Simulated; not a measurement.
Polarisability of the mendelevium ion Md5+, [Rn] 5f10, at imaginary frequency. Calculated with a radial shooting solver on a logarithmic mesh with Libxc functionals: scalar-relativistic Kohn-Sham, LDA (Slater exchange, VWN5 correlation), spin-unpolarised, spherical densities, finite nucleus; Fermi nuclear charge, rms radius 5.89 fm (estimated from 0.836 A^(1/3) + 0.57 fm). Response by self-consistent Sternheimer equations with the Hartree and adiabatic LDA kernel, the relativistic mass of each level held fixed and spin-orbit coupling left out.

| w (hartree) | alpha1(iw) (bohr^3) |
|---|---|
| 0.00266 | 4.242 |
| 0.0143 | 4.242 |
| 0.0360 | 4.240 |
| 0.0697 | 4.235 |
| 0.118 | 4.220 |
| 0.186 | 4.187 |
| 0.280 | 4.119 |
| 0.413 | 3.988 |
| 0.605 | 3.747 |
| 0.892 | 3.337 |
| 1.35 | 2.712 |
| 2.12 | 1.914 |
| 3.59 | 1.104 |
| 6.94 | 0.4632 |
| 17.5 | 0.1092 |

Static values: alpha1 = 4.242 bohr^3 (0.6287 angstrom^3; uncoupled 8.304). C6 = 26.31, triple-dipole C9 = 78.50 atomic units. One-pole (London) frequency 4 C6 / (3 alpha1^2) = 1.949 hartree, against 2.621 for minus the highest occupied eigenvalue.

The run behind this needed 1.1 s on one thread (processor not recorded).
